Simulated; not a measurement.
The gradient vanishes at this geometry of C3H5Ga, reached from a start meant as C3H5Ga.

```xyz
9

C     -0.6326     0.1707    -0.6909
C     -0.4701    -0.6913     0.2845
C     -0.2498    -1.5208     1.2760
Ga     0.7153     1.5550    -0.9235
H     -1.5089     0.0795    -1.3282
H     -0.6373    -1.3152     2.2662
H      0.3127    -2.4332     1.1198
H      0.5560     2.5967    -2.0702
H      1.9148     1.5587     0.0661
```
Charge 0, spin multiplicity 1.

Task: Minimum or saddle, according to frozen-core MP2/def2-TZVP, restricted as run?

Result: Minimum. Vibrational wavenumbers (cm⁻¹): 120, 140, 374, 404, 422, 469 (the lowest ones). Another start of this set ends 0.60 eV lower at this level (bonds 1 C–C, 2 C–Ga, 4 C–H, 1 Ga–H; C1).
